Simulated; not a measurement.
The numbers below are computed, except where a source is named.
Species: Cd3+. Configuration: [Kr] 4d9 (the NIST ground configuration).

Code: a radial shooting solver on a logarithmic mesh with Libxc functionals. Model: scalar-relativistic Kohn-Sham, PBE, spin-polarised, spherical densities, point nucleus; open shells are filled with parallel spins first (spin-orbit coupling, left out, can overturn this in heavy ions).

Energy parts (hartree):
total: -5592.29425
kinetic: 5819.42069
electron-nucleus: -13462.82650
Hartree: 2204.37250
exchange-correlation: -153.26094

Orbitals (lengths in bohr, moments of r in powers of bohr; r(max) is where P^2 peaks):
orbital  occ.  eigenvalue (hartree)  <1/r>      <r^4>   r(max)
1s down     1             -976.1357  50.64  4.064e-06  0.01968
1s up       1             -976.1357  50.64  4.064e-06  0.01968
2s up       1             -146.0535  11.52  0.0007173   0.1112
2s down     1             -146.0454  11.52  0.0007172   0.1112
2p up       3             -131.1859  11.11  0.0005148  0.08899
2p down     3             -131.1798  11.11  0.0005148  0.08898
3s up       1             -28.29946  4.063    0.03299   0.3238
3s down     1             -28.29554  4.063    0.03297   0.3239
3p up       3             -23.42314  3.870    0.03516   0.3171
3p down     3             -23.41863  3.870    0.03514   0.3171
3d up       5             -15.79447  3.642    0.03311   0.2658
3d down     5             -15.78734  3.642    0.03307   0.2658
4s up       1              -5.21220  1.577      1.126   0.7948
4s down     1              -5.18219  1.578      1.125   0.7944
4p up       3              -3.77308  1.426      1.670   0.8440
4p down     3              -3.74242  1.426      1.672   0.8436
4d up       5              -1.69808  1.112      5.132   0.9683
4d down     4              -1.66870  1.109      5.236   0.9682

The highest occupied level is 4d down at -45.408 eV. Spin moment in Bohr magnetons: 1. Summed over all electrons, <r^2> = 25.87 bohr^2, which gives a Langevin (diamagnetic) susceptibility term of -20.5 x 10^-6 cm^3/mol. For comparison, the ionisation energy in NIST's Atomic Spectra Database is 51 eV (theoretical). In exact Kohn-Sham theory the highest level is minus the ionisation energy, but local and semilocal functionals leave it too shallow, through self-interaction and a potential that decays too fast; potentials with the right tail come closer.

Run on one thread of a shared host, so times are rough (Arm Neoverse N1): 0.26 s of CPU time, 0.27 s wall, 14 iterations on 2476 mesh points.
